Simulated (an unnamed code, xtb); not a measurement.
## Relative energy of two isomers of C3H4F3NO

We compare X, `N[C@@H]1O[C@@H]1C(F)(F)F`, a singlet, with Y, `N[C@@H]1O[C@H]1C(F)(F)F`, a singlet. Both are isolated molecules in the gas phase, relaxed with B3LYP-D3(BJ)/def2-SVP; the shapes shown needn't be the lowest conformers.

X (Å):

```json
{"atom": "C", "x (Å)": "0.0829", "y (Å)": "-0.4673", "z (Å)": "0.4994"}
{"atom": "C", "x (Å)": "-0.5260", "y (Å)": "-1.1407", "z (Å)": "-0.6536"}
{"atom": "C", "x (Å)": "-1.4857", "y (Å)": "-0.4681", "z (Å)": "-1.6090"}
{"atom": "F", "x (Å)": "-1.2649", "y (Å)": "0.8530", "z (Å)": "-1.7407"}
{"atom": "F", "x (Å)": "-2.7478", "y (Å)": "-0.6330", "z (Å)": "-1.1832"}
{"atom": "F", "x (Å)": "-1.3929", "y (Å)": "-1.0103", "z (Å)": "-2.8314"}
{"atom": "N", "x (Å)": "-0.2100", "y (Å)": "0.8391", "z (Å)": "0.9111"}
{"atom": "O", "x (Å)": "0.8300", "y (Å)": "-0.7413", "z (Å)": "-0.7147"}
{"atom": "H", "x (Å)": "-0.4467", "y (Å)": "1.4602", "z (Å)": "0.1424"}
{"atom": "H", "x (Å)": "0.5471", "y (Å)": "1.2418", "z (Å)": "1.4592"}
{"atom": "H", "x (Å)": "0.3851", "y (Å)": "-1.1155", "z (Å)": "1.3321"}
{"atom": "H", "x (Å)": "-0.7206", "y (Å)": "-2.2233", "z (Å)": "-0.6194"}
```

Y (Å):

```csv
atom,x (Å),y (Å),z (Å)
C,0.0392,-0.4902,-1.0629
C,-0.9698,-0.4660,-0.0044
C,-1.2476,0.7804,0.8020
F,-2.3140,1.4241,0.2963
F,-1.5217,0.4776,2.0794
F,-0.2102,1.6286,0.7967
N,-0.1129,-1.2787,-2.2128
O,0.2752,-1.0981,0.2325
H,-0.6348,-2.1351,-2.0380
H,0.7843,-1.5192,-2.6306
H,0.6403,0.4120,-1.2241
H,-1.8528,-1.1191,-0.0693
```

Runs give these differences E(Y) − E(X): GFN2-xTB −0.40 kcal/mol; HF/STO-3G −0.31 kcal/mol (at GFN2-xTB geometries); r2SCAN-D4/def2-SVP −0.93 kcal/mol (at GFN2-xTB geometries).

Task: Estimate E(Y) − E(X) at the level CCSD(T)/def2-SVP + ΔMP2/def2-TZVPP.

Result: Too close to call at this level: CCSD(T)/def2-SVP + ΔMP2/def2-TZVPP gives E(Y) − E(X) = −1.01 kcal/mol.

Level by level:

```json
{"level": "GFN2-xTB", "geometry": "GFN2-xTB", "E(Y) − E(X) (kcal/mol)": "−0.40", "departure from the last row (kcal/mol)": "+0.62", "job, with rough time for the two": "optimisation"}
{"level": "HF/STO-3G", "geometry": "GFN2-xTB", "E(Y) − E(X) (kcal/mol)": "−0.31", "departure from the last row (kcal/mol)": "+0.71", "job, with rough time for the two": "single point, 0.38 s"}
{"level": "r2SCAN-D4/def2-SVP", "geometry": "GFN2-xTB", "E(Y) − E(X) (kcal/mol)": "−0.93", "departure from the last row (kcal/mol)": "+0.08", "job, with rough time for the two": "single point, 2.7 s"}
{"level": "B3LYP-D3(BJ)/def2-SVP", "geometry": "B3LYP-D3(BJ)/def2-SVP", "E(Y) − E(X) (kcal/mol)": "−0.51", "departure from the last row (kcal/mol)": "+0.50", "job, with rough time for the two": "optimisation, 38 s"}
{"level": "HF/def2-SVP", "geometry": "B3LYP-D3(BJ)/def2-SVP", "E(Y) − E(X) (kcal/mol)": "−1.43", "departure from the last row (kcal/mol)": "−0.42", "job, with rough time for the two": "part of the CCSD(T) run"}
{"level": "MP2/def2-SVP", "geometry": "B3LYP-D3(BJ)/def2-SVP", "E(Y) − E(X) (kcal/mol)": "−1.19", "departure from the last row (kcal/mol)": "−0.18", "job, with rough time for the two": "part of the CCSD(T) run"}
{"level": "CCSD(T)/def2-SVP", "geometry": "B3LYP-D3(BJ)/def2-SVP", "E(Y) − E(X) (kcal/mol)": "−1.14", "departure from the last row (kcal/mol)": "−0.12", "job, with rough time for the two": "single point"}
{"level": "CCSD(T)/def2-SVP + ΔMP2/def2-TZVPP", "geometry": "B3LYP-D3(BJ)/def2-SVP", "E(Y) − E(X) (kcal/mol)": "−1.01", "departure from the last row (kcal/mol)": "", "job, with rough time for the two": "single point, 43 s"}
```

As drawn, both hold the same kinds of bond in the same numbers.

GFN2-xTB, HF/STO-3G find them nearly level. The largest departure from CCSD(T)/def2-SVP + ΔMP2/def2-TZVPP is that of HF/STO-3G, 0.71 kcal/mol. The last row adds to CCSD(T) the change of the MP2 difference between the two basis sets, here +0.12 kcal/mol.

With thermal terms from frequencies at re-optimised GFN2-xTB minima (ideal gas, soft modes damped towards free rotors, one conformer each, 298.15 K, 1 atm): the zero-point term adds −0.13 kcal/mol; ΔH is −1.07 and ΔG −1.33 kcal/mol.

The correlated steps freeze 8 core orbitals. Run with the unnamed code, xtb 6.7.1; the last row on 2 threads of Intel(R) Xeon(R) 6975P-C (Granite Rapids) on a shared host.
